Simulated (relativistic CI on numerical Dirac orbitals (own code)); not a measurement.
Radial Dirac CI calculation of No5+: levels, rates and radial parameters.

Command:

```sh
python run_levels.py task.json out
```

Input:

```
atom No  Z=102  charge=5  electrons=97
nucleus A=259  rms_radius_fm=5.8989
hamiltonian dirac-coulomb  breit=on  qed=on  c_scale=1
orbitals kli  potential=per-configuration
slater_scale 0.85
correlation p86
mixing on
configurations
  [Rn] 5f11
  [Xe] 4f14 5d10 5f13 6s2 6p4
  [Xe] 4f14 5d10 5f12 6s2 6p5
  [Xe] 4f14 5d10 5f11 6s2 6p5 6d
  [Rn] 5f10 6d
  [Rn] 5f10 7s
  [Rn] 5f10 5g
  [Xe] 4f14 5d10 5f11 6s2 6p5 6f
  [Rn] 5f10 7p
  [Xe] 4f14 5d10 5f12 6s2 6p4 6d
  [Xe] 4f14 5d10 5f11 6s2 6p5 7s
  [Rn] 5f10 7d
  [Xe] 4f14 5d10 5f11 6s 6p6 6d
  [Rn] 5f10 6f
  [Xe] 4f14 5d10 5f11 6s2 6p5 7p
  [Rn] 5f10 8p
  [Xe] 4f14 5d10 5f13 6p6
  [Xe] 4f14 5d10 5f13 6s 6p5
  [Xe] 4f14 5d10 5f12 6s 6p6
  [Rn] 5f9 7s2
end
```

Hardware: one thread of Intel Xeon Platinum 8488C, on a shared host. Rates were computed among at most 200 levels.

**Question.** How large is the problem, and how long does it take?

**Answer.** 15907 determinants at the lowest M give 15907 levels; 194 SCF iterations in all; about 25 s of CPU and 0.82 GiB at the peak.
